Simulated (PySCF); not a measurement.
The vertical singlet excitations below were computed for one of the candidates. Computed with PySCF, TDDFT wB97X-D/def2-SVPD, vertical, gas phase, core orbitals frozen in the response. Geometries: PBE0-D3(BJ)/def2-SVP, one conformer each.

```tsv
state	λ (nm)	f
S1	182.9	0.0027
S2	176.7	0.421
S3	167.6	0.012
S4	156.2	0.0089
S5	150.0	0.014
S6	148.8	0.012
```

Orbital energies (eV): HOMO-3 -11.12, HOMO-2 -11.02, HOMO-1 -10.31, HOMO -9.28, LUMO 1.64, LUMO+1 2.21, LUMO+2 2.67.

Problem. Which candidate is it?
A. `C1C[SiH2]C1`
B. `C=N[Si@@H](C#C)C`
C. `C=C(C)[SiH2]C`
D. `C1CC[SiH2]C1`

Solution. C. Its S1 lies at 6.78 eV; the nearest of the others has S1 at 7.18 eV. S1 is HOMO-1→LUMO (91%). Löwdin shares by element: HOMO carbon 77% or more, silicon 5% (atoms not listed hold the other 18%); LUMO carbon 59% or more, silicon 11%, hydrogen 6% or more (atoms not listed hold the other 24%). At the same level the other candidates give, for their lowest levels:
- `C1CC[SiH2]C1`: 158 nm (f 0.010); 152 nm (f 0.061); 149 nm (f 0.050); 148 nm (f 0.070); 147 nm (f 0.006); T1 7.52 eV; HOMO -9.95, LUMO 2.15 eV
- `C#C[Si@@H](C)N=C`: 299 nm (f 0.000); 207 nm (f 0.001); 198 nm (f 0.005); 197 nm (f 0.001); 185 nm (f 0.032); HOMO -9.03, LUMO 0.87 eV
- `C1C[SiH2]C1`: 173 nm (f 0.020); 160 nm (f 0.002); 159 nm (f 0.103); 155 nm (f 0.024); 151 nm (f 0.000); T1 6.85 eV; HOMO -9.72, LUMO 2.07 eV

Shape of the structure used: `[CH2:1]=[C:2]([CH3:3])[SiH2:4][CH3:5]`: C1–C2–Si4–C5 -123°.
Triplets come from the Tamm–Dancoff approximation.

Timing: 4 timed runs behind this (TDDFT wB97X-D/def2-SVPD; inputs of 12 to 15 atoms) needed 51 s to 2.6 min of wall time each, on one thread of Arm Neoverse V1 or Arm Neoverse V2 (where recorded). Some hosts were shared with other jobs, which can slow a run.
